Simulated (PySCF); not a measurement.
# Cost of excited-state runs on Fe(Me2edt)2 (CC1=C(C)[S][Fe]2([S]1)[S]C(C)=C(C)[S]2, C8H12FeS4), triplet

Geometry (Å), atoms numbered from 1 in this order:
```xyz
25

Fe   -0.0001   -0.0001    0.0043
S     2.1537    0.0233   -0.0167
C     2.6433    1.6812   -0.0151
C     4.1073    1.9801   -0.0314
C     1.6802    2.6438    0.0000
C     1.9786    4.1081    0.0059
S     0.0227    2.1538    0.0136
H     4.3700    2.5461   -0.9251
H     4.3843    2.5769    0.8372
H     4.6741    1.0539   -0.0208
H     2.5737    4.3794   -0.8657
H     2.5459    4.3771    0.8967
H     1.0520    4.6742   -0.0069
S    -2.1543   -0.0230   -0.0016
C    -2.6430   -1.6805    0.0041
C    -4.1068   -1.9809   -0.0024
C    -1.6797   -2.6434    0.0142
C    -1.9791   -4.1073    0.0244
S    -0.0223   -2.1540    0.0158
H    -4.3733   -2.5543   -0.8903
H    -4.3784   -2.5713    0.8724
H    -4.6746   -1.0551    0.0040
H    -2.5821   -4.3791   -0.8415
H    -2.5391   -4.3745    0.9205
H    -1.0532   -4.6745    0.0044
```

PySCF with density fitting, on 2 threads of an Arm Neoverse V1, shared host. Command: `OMP_NUM_THREADS=2 python excited_run.py task.json out`

(1) How long does this run take, and how much memory?
- open-shell absorption, B3LYP/def2-SVP (def2-TZVP on Fe); 15 states; Tamm-Dancoff

Results:

(1) 
| run | level | basis functions | wall time | peak memory (GiB) |
| --- | --- | --- | --- | --- |
| open-shell absorption | B3LYP/def2-SVP (def2-TZVP on Fe) | 289 | 8.8 min | 1.6 |

Times from a shared host are rough.
